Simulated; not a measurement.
The manganese ion Mn3+, configuration [Ar] 3d2 4d2 (not the ground configuration). Method: scalar-relativistic Kohn-Sham, PBE, spin-polarised, spherical densities, finite nucleus; open shells are filled with parallel spins first; Fermi nuclear charge, rms radius 3.7057 fm; computed with a radial shooting solver on a logarithmic mesh with Libxc functionals.

Normalised radial functions P(r) = r R(r), r in bohr:

r	2p down	3s down	3p down
0.005179	0.0130	0.1368	0.0050
0.007726	0.0274	0.1896	0.0106
0.01153	0.0572	0.2536	0.0222
0.01733	0.1189	0.3219	0.0461
0.02586	0.2361	0.3698	0.0914
0.03858	0.4471	0.3565	0.1723
0.05801	0.7978	0.2195	0.3043
0.08654	1.2698	-0.0750	0.4723
0.1301	1.7553	-0.4649	0.6090
0.1942	1.9560	-0.6615	0.5463
0.2896	1.6264	-0.3201	0.1183
0.4356	0.8814	0.5493	-0.6136
0.6498	0.2706	1.2014	-1.1382
0.9771	0.0349	1.0122	-1.0066
1.458	0.0014	0.4036	-0.4696
2.175	0.0000	0.0672	-0.1029
3.27	0.0000	0.0030	-0.0072
4.879	0.0000	0.0000	-0.0001
7.278	0.0000	0.0000	0.0000

2p down: eigenvalue -693.80 eV, 0 radial nodes, <r> = 0.247 bohr, 90 % of the charge inside 0.405 bohr. 3s down: eigenvalue -142.59 eV, 2 radial nodes at r = 0.0795, 0.342 bohr, <r> = 0.825 bohr, 90 % of the charge inside 1.22 bohr. 3p down: eigenvalue -110.48 eV, 1 radial node at r = 0.312 bohr, <r> = 0.857 bohr, 90 % of the charge inside 1.30 bohr.

The calculation behind this took 0.14 s of wall time on one thread of Arm Neoverse V2. The host was shared with other jobs.
